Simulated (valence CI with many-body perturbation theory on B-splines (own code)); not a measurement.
# E1 line list for Mt¹⁰²⁺

Level of theory: configuration interaction combined with many-body perturbation theory (CI+MBPT): five valence electrons over a frozen Dirac-Fock core [He], a basis of 11 s, 11 p, 10 d, 8 f, 5 g, 2 h functions for each j, with the one-electron correlation potential Σ1, the two-electron term Σ2, the three-electron term Σ3, Breit, model QED; selected CI, second order for the rest, scaled by the run's own slope (own B-spline code, finite nucleus).

The last digits are not significant, and no measured levels were compared; by estimate large intervals hold to a few tenths of a per cent, small ones and those within an open d or f shell to about a per cent. Among the levels kept, up to 4900 cm⁻¹ of a level comes from second order outside the variational space, and about a tenth of that is noise between levels of different J, which matters for small intervals.

Lines 201 to 250 of 600 in falling wavelength, among levels below 35233 eV, chosen from the strongest by gf and those to the six lowest levels. Wavelengths and rates use the calculated energies. Electric multipoles are in the length gauge, E1 and E2 with the static RPA response of the core. Weak lines are less certain than strong ones. Lines between different terms over intervals too small for the method are left out, as are lines whose strength nearly cancels.

Levels are named by their leading jj configuration (3d3/2^4 stands for four electrons in 3d with j = 3/2), which in mixed levels can hold well under half, so a name can repeat and another be missing. Letters in brackets count levels of one name in rising energy.

```csv
λ vac (nm),Upper,Lower,A (s⁻¹),S (a.u.)
0.4176,(2s 2p1/2^2 2p3/2 3p3/2) J=3/2 [a],(2s 2p1/2^2 2p3/2 3s) J=3/2 [a],7.74e+13,1.11e-02
0.4174,(2s^2 2p1/2^2 3d3/2) J=3/2,(2s^2 2p1/2^2 3p1/2) J=1/2,7.40e+13,1.06e-02
0.4174,(2s 2p1/2^2 2p3/2 3d3/2) J=5/2 [a],(2s 2p1/2^2 2p3/2 3p1/2) J=5/2,3.96e+13,8.52e-03
0.4172,(2s 2p1/2^2 2p3/2 3d3/2) J=3/2 [b],(2s 2p1/2^2 2p3/2 3p1/2) J=1/2,4.12e+13,5.90e-03
0.4171,(2s 2p1/2^2 2p3/2 3d3/2) J=3/2 [b],(2s 2p1/2^2 2p3/2 3p1/2) J=3/2 [b],3.22e+13,4.61e-03
0.4167,(2s 2p1/2^2 2p3/2 3d3/2) J=5/2 [b],(2s 2p1/2^2 2p3/2 3p1/2) J=3/2 [b],7.50e+13,1.61e-02
0.4166,(2s 2p1/2^2 2p3/2 3d3/2) J=3/2 [a],(2s 2p1/2^2 2p3/2 3p1/2) J=3/2 [a],5.94e+13,8.48e-03
0.4166,(2s 2p1/2^2 2p3/2 3p3/2) J=5/2 [b],(2s 2p1/2^2 2p3/2 3s) J=3/2 [b],8.78e+13,1.88e-02
0.4161,(2s 2p1/2^2 2p3/2 3d3/2) J=7/2,(2s 2p1/2^2 2p3/2 3p1/2) J=5/2,7.44e+13,2.12e-02
0.4160,(2s^2 2p1/2 2p3/2 3d3/2) J=5/2 [a],(2s^2 2p1/2 2p3/2 3p1/2) J=5/2,1.98e+13,4.22e-03
0.4159,(2s^2 2p1/2 2p3/2 3p3/2) J=1/2 [a],(2s^2 2p1/2 2p3/2 3s) J=3/2 [b],2.59e+13,1.84e-03
0.4156,(2s 2p1/2^2 2p3/2 3d3/2) J=3/2 [a],(2s 2p1/2^2 2p3/2 3p1/2) J=5/2,1.54e+13,2.18e-03
0.4155,(2s^2 2p1/2 2p3/2 3p3/2) J=3/2 [a],(2s^2 2p1/2 2p3/2 3s) J=3/2 [b],6.19e+13,8.77e-03
0.4153,(2s^2 2p1/2 2p3/2 3d3/2) J=5/2 [a],(2s^2 2p1/2 2p3/2 3p1/2) J=3/2 [a],5.48e+13,1.16e-02
0.4146,(2s^2 2p1/2 2p3/2 3d3/2) J=3/2 [a],(2s^2 2p1/2 2p3/2 3p1/2) J=3/2 [a],2.60e+13,3.66e-03
0.4146,(2s^2 2p1/2 2p3/2 3p3/2) J=1/2 [a],(2s^2 2p1/2 2p3/2 3s) J=1/2,6.30e+13,4.43e-03
0.4146,(2s 2p1/2^2 2p3/2 3d3/2) J=1/2 [a],(2s 2p1/2^2 2p3/2 3p1/2) J=3/2 [a],7.62e+13,5.36e-03
0.4143,(2s^2 2p1/2 2p3/2 3p3/2) J=5/2 [a],(2s^2 2p1/2 2p3/2 3s) J=5/2,4.53e+12,9.55e-04
0.4143,(2s^2 2p1/2 2p3/2 3d3/2) J=3/2 [a],(2s^2 2p1/2 2p3/2 3p1/2) J=1/2,4.18e+13,5.87e-03
0.4143,(2s^2 2p1/2 2p3/2 3p3/2) J=3/2 [a],(2s^2 2p1/2 2p3/2 3s) J=1/2,2.07e+13,2.90e-03
0.4142,(2s^2 2p1/2 2p3/2 3d3/2) J=7/2,(2s^2 2p1/2 2p3/2 3p1/2) J=5/2,7.53e+13,2.11e-02
0.4140,(2s^2 2p1/2 2p3/2 3d5/2) J=3/2 [a],(2s 2p1/2^2 2p3/2 3s) J=3/2 [b],1.51e+13,2.11e-03
0.4140,(2s 2p1/2^2 2p3/2 3d3/2) J=1/2 [b],(2s 2p1/2^2 2p3/2 3p1/2) J=1/2,6.57e+13,4.60e-03
0.4139,(2s 2p1/2^2 2p3/2 3d3/2) J=1/2 [b],(2s 2p1/2^2 2p3/2 3p1/2) J=3/2 [b],8.96e+12,6.27e-04
0.4134,(2s^2 2p1/2 2p3/2 3p3/2) J=7/2,(2s^2 2p1/2 2p3/2 3s) J=5/2,1.04e+14,2.91e-02
0.4134,(2s^2 2p1/2 2p3/2 3p3/2) J=3/2 [a],(2s^2 2p1/2 2p3/2 3s) J=5/2,1.36e+13,1.90e-03
0.4134,(2s 2p1/2^2 2p3/2 3p3/2) J=5/2 [a],(2s 2p1/2^2 2p3/2 3s) J=3/2 [a],4.22e+13,8.82e-03
0.4129,(2s 2p1/2^2 2p3/2 3p3/2) J=7/2,(2s 2p1/2^2 2p3/2 3s) J=5/2,1.04e+14,2.90e-02
0.4128,(2s^2 2p1/2 2p3/2 3p3/2) J=5/2 [a],(2s^2 2p1/2 2p3/2 3s) J=3/2 [a],1.01e+14,2.11e-02
0.4124,(2s^2 2p1/2 2p3/2 3d3/2) J=1/2 [a],(2s^2 2p1/2 2p3/2 3p1/2) J=3/2 [a],4.94e+12,3.42e-04
0.4122,(2s^2 2p1/2 2p3/2 3p3/2) J=1/2 [a],(2s^2 2p1/2 2p3/2 3s) J=3/2 [a],1.50e+13,1.04e-03
0.4121,(2s^2 2p1/2 2p3/2 3d3/2) J=1/2 [a],(2s^2 2p1/2 2p3/2 3p1/2) J=1/2,6.79e+13,4.69e-03
0.4120,(2s 2p1/2^2 2p3/2 3p3/2) J=1/2 [b],(2s 2p1/2^2 2p3/2 3s) J=3/2 [b],4.47e+12,3.09e-04
0.4119,(2s^2 2p1/2 2p3/2 3p3/2) J=3/2 [a],(2s^2 2p1/2 2p3/2 3s) J=3/2 [a],7.18e+12,9.90e-04
0.4116,(2s 2p1/2^2 2p3/2 3p3/2) J=1/2 [a],(2s 2p1/2^2 2p3/2 3s) J=3/2 [a],8.31e+13,5.72e-03
0.4114,(2s^2 2p1/2 2p3/2 3d3/2) J=5/2 [b],(2s^2 2p1/2 2p3/2 3p1/2) J=5/2,2.08e+13,4.29e-03
0.4108,(2s 2p1/2^2 2p3/2 3p3/2) J=3/2 [b],(2s 2p1/2^2 2p3/2 3s) J=3/2 [b],3.16e+13,4.32e-03
0.4107,(2s^2 2p1/2 2p3/2 3d3/2) J=5/2 [b],(2s^2 2p1/2 2p3/2 3p1/2) J=3/2 [a],7.62e+12,1.56e-03
0.4107,(2s^2 2p1/2 2p3/2 3d5/2) J=3/2 [a],(2s 2p1/2^2 2p3/2 3s) J=1/2,1.81e+13,2.47e-03
0.4106,(2s^2 2p1/2 2p3/2 3d3/2) J=3/2 [b],(2s^2 2p1/2 2p3/2 3p1/2) J=5/2,1.59e+13,2.18e-03
0.4105,(2s^2 2p1/2^2 3p3/2) J=3/2,(2s^2 2p1/2^2 3s) J=1/2,1.07e+14,1.47e-02
0.4099,(2s^2 2p1/2 2p3/2 3d3/2) J=3/2 [b],(2s^2 2p1/2 2p3/2 3p1/2) J=3/2 [a],1.65e+13,2.25e-03
0.4098,(2s^2 2p1/2 2p3/2 3d5/2) J=5/2 [b],(2s 2p1/2^2 2p3/2 3s) J=3/2 [b],4.17e+12,8.50e-04
0.4098,(2s 2p1/2^2 2p3/2 3p3/2) J=3/2 [a],(2s 2p1/2^2 2p3/2 3s) J=5/2,2.13e+13,2.89e-03
0.4088,(2s^2 2p1/2 2p3/2 3p3/2) J=3/2 [b],(2s^2 2p1/2 2p3/2 3s) J=3/2 [b],2.03e+13,2.74e-03
0.4087,(2s 2p1/2^2 2p3/2 3p3/2) J=1/2 [b],(2s 2p1/2^2 2p3/2 3s) J=1/2,6.99e+13,4.71e-03
0.4083,(2s^2 2p1/2 2p3/2 3p3/2) J=5/2 [b],(2s^2 2p1/2 2p3/2 3s) J=3/2 [b],5.34e+13,1.08e-02
0.4076,(2s^2 2p1/2 2p3/2 3p3/2) J=3/2 [b],(2s^2 2p1/2 2p3/2 3s) J=1/2,3.96e+13,5.30e-03
0.4075,(2s 2p1/2^2 2p3/2 3p3/2) J=3/2 [b],(2s 2p1/2^2 2p3/2 3s) J=1/2,4.04e+13,5.39e-03
0.4073,(2s^2 2p1/2 2p3/2 3d3/2) J=1/2 [b],(2s^2 2p1/2 2p3/2 3p1/2) J=3/2 [a],2.70e+13,1.80e-03
```

A run of the calculation behind this took 88 s on one thread of Arm Neoverse V1. The host was shared with other jobs.
